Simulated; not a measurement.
An input meant for BiB10⁻ (charge -1, singlet; atoms displaced at random, 0.08 Å in each coordinate).

```yaml
crystal:
  periodic: [false, false, false]
  atoms:
    - {symbol: Bi, position_ang: [-2.342546, 0.056842, 0.188569]}
    - {symbol: B, position_ang: [-0.335697, 0.136793, -0.245210]}
    - {symbol: B, position_ang: [1.468474, 0.362718, -0.105095]}
    - {symbol: B, position_ang: [-1.244558, 0.877549, 0.045381]}
    - {symbol: B, position_ang: [0.708946, -0.289827, 0.177963]}
    - {symbol: B, position_ang: [-1.085564, -0.453178, 0.114604]}
    - {symbol: B, position_ang: [-0.152814, -0.912162, 0.027548]}
    - {symbol: B, position_ang: [0.596103, 0.988693, -0.004117]}
    - {symbol: B, position_ang: [0.815989, -1.110703, 0.021203]}
    - {symbol: B, position_ang: [1.771878, -0.628377, 0.039710]}
    - {symbol: B, position_ang: [-0.289445, 1.145890, -0.074329]}
basis:
  gaussian: {orbitals: def2-mTZVPP}
total_charge: -1
hamiltonian: {xc: {name: rPW86-PBE}, dispersion: d3bjatm}
scf: {lower_state_search: light}
```

```sh
$ dft run in.yaml --threads 4 --pin off --events-out ev --progress --plain --max-ram 4787MiB
```

Shortened log:

```
Functional definition: rPW86-PBE
2072 factors; their error is unknown
mean field evaluation 1: about -12145.1054 eV, gradient 3.6e2 eV
mean field evaluation 2: about -8762.0633 eV, gradient 6.7e2 eV
mean field evaluation 4: about -12101.8776 eV, gradient 3.3e2 eV
mean field evaluation 8: about -12448.2986 eV, gradient 2.1e1 eV
mean field evaluation 16: about -12449.2190 eV, gradient 5.3e-2 eV
mean field -12449.21898698 eV, -457.5003593879 hartree, gradient 2.6e-5 eV, S^2 0.000000; 1 other end points of the search recorded, 0 dependent functions left out
reference -12449.21908229 eV, -457.5003628902 hartree; 37, 37 occupied and 189, 189 virtual orbitals, 2072 factors
Total energy: -12449.81916956 eV, -457.5224156909 hartree
```

In this input the geometry is squeezed to about two thirds of its size. The run converged. The result belongs to that input, not to the species as meant.

In the def2 sets Bi takes a core potential; there is no spin–orbit coupling. The highest occupied level of an anion often lies above zero with these methods, and sets without diffuse functions describe the outer electron poorly.

Time and hardware: the run behind this (11 atoms in its input) took 16 s of wall time on 4 threads of Arm Neoverse V1. The host was shared, and the program was a development build.
